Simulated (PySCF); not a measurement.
System: ammonium with 4 NH3, N$_{5}$H$_{16}$, net charge 1, singlet state. It need not be the lowest isomer of its formula. 
Geometry from a B3LYP-D3(BJ)/def2-TZVP (unnamed code) optimisation:
```xyz
21

N      0.0001    -0.0001    -0.0001
H     -1.0359    -0.0357    -0.1296
H      0.3428     0.9663    -0.1993
H      0.2370    -0.2576     0.9842
H      0.4563    -0.6734    -0.6556
N      0.9686     2.7311    -0.5629
H      0.7146     3.0471    -1.4943
H      0.5916     3.4159     0.0857
H      1.9799     2.8028    -0.5010
N     -2.9274    -0.1006    -0.3660
H     -3.4128     0.5769     0.2147
H     -3.2038     0.0917    -1.3243
H     -3.3153    -1.0098    -0.1320
N      0.6694    -0.7275     2.7815
H      1.6648    -0.6561     2.9709
H      0.2043    -0.1309     3.4594
H      0.4018    -1.6812     3.0065
N      1.2894    -1.9029    -1.8525
H      2.2801    -2.0184    -1.6602
H      0.8771    -2.8299    -1.8031
H      1.2173    -1.6076    -2.8218
```
Charge +1, spin multiplicity 1.

Dispersion corrections to the total energy (kcal/mol) from the dftd3 and dftd4 libraries through PySCF: D3(BJ) without and D4 with the three-body term, each with the damping fitted for the functional named.

```json
[
 {"functional": "B2GP-PLYP", "D3(BJ)": "-2.60", "D4": "-1.98"},
 {"functional": "B2PLYP", "D3(BJ)": "___", "D4": "-3.13"},
 {"functional": "CAM-B3LYP", "D3(BJ)": "___", "D4": "-3.85"},
 {"functional": "BLYP", "D3(BJ)": "-11.22", "D4": "-9.05"},
 {"functional": "PW6B95", "D3(BJ)": "-2.77", "D4": "-3.46"},
 {"functional": "B3LYP", "D3(BJ)": "-9.17", "D4": "-6.64"},
 {"functional": "BHLYP", "D3(BJ)": "___", "D4": "-4.58"}
]
```

Q: What belongs in the gaps?

A: 
- B2PLYP, D3(BJ): -4.09
- CAM-B3LYP, D3(BJ): -4.40
- BHLYP, D3(BJ): -6.78
